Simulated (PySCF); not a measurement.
How methods differ on the excitation energy of Fm(2+)

Fm(2+) [Rn] 5f12 (high-spin determinant) → Fm(2+) [Rn] 5f11 6d1 (high-spin determinant), as a difference of total energies. All numbers are calculated (PySCF 2.14, scalar relativity by spin-free X2C-1e, in cc-pVDZ-X2C (9s8p6d4f1g, 100 functions)). Correlated levels: valence: [Xe] 4f14 5d10 frozen. The calculations carry no spin-orbit coupling.

| method | excitation energy (eV) |
| --- | --- |
| UHF | 3.035 |
| MP2 (valence) | 5.862 |
| SCS-MP2 (valence) | 5.673 |
| CCSD (valence) | 4.947 |
| CCSD(T) (valence) | 5.020 |

Question: How much does correlation contribute at CCSD(T) (valence)?

Answer: 5.020 − (3.035) = 1.985 eV, measured against UHF.

A first-order spin-orbit estimate (lowest level to lowest level, LS coupling) adds 0.031 eV.

One determinant can mix LS terms or lose the atom's symmetry, so its energy needn't be that of a pure term.
